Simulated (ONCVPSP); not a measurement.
# Pseudopotential generation for Cu (Z = 29): ONCV, PBE, scalar-relativistic.

ONCVPSP 4.0.1 input, shortened (lines: element, Z, core and valence counts, functional; n l f; lmax; l rc ep ncon nbas qcut; lloc lpopt rc5 dvloc0; l nproj debl; icmod fcfact rcfact), PBE, scalar-relativistic:

```
  Cu 29.00    3    5        4      upf
    1    0    2.00
    2    0    2.00
    2    1    6.00
    3    0    2.00
    3    1    6.00
    3    2   10.00
    4    0    0.50
    4    1    0.50
    2
    0    1.00    0.00    3    6   10.30
    1    1.55    0.00    5    8    7.40
    2    1.00    0.00    4    8   17.40
    4    5    0.75    0.00
    0    2    1.40
    1    2    1.20
    2    3    1.80
    1    0.30    0.00
```

All-electron outer shells of the reference configuration (PBE, scalar-relativistic, ld1.x):

```tsv
shell	level (eV)	outermost node (bohr)	outermost maximum (bohr)
2s	-1063.54	0.07	0.20
2p	-918.05	–	0.16
3s	-115.85	0.29	0.61
3p	-73.30	0.26	0.62
3d	-6.18	–	0.60
4s	-5.42	0.89	2.24
4p	-1.27	0.97	3.47
```

Estimate the cutoffs (Ha) at which the residual kinetic energy of the hardest occupied pseudo-wave falls to 1 and 0.1 mHa per electron.

106 Ha and 121 Ha.

Does the potential have ghost states?

No bound ghost flagged; no localised positive-energy state flagged.

Which valence shell sets the plane-wave cutoff?

3d: 106 Ha for 1 mHa per electron, against 44 Ha for 3p.

Its largest configuration-test error is -1.6 meV (3s2 3p6 3d9 4s1 4p0). 2 of 4 tests not solved or not reliable.

Run time: the ONCVPSP run behind this needed 4 s (wall time) on one thread (processor not recorded).
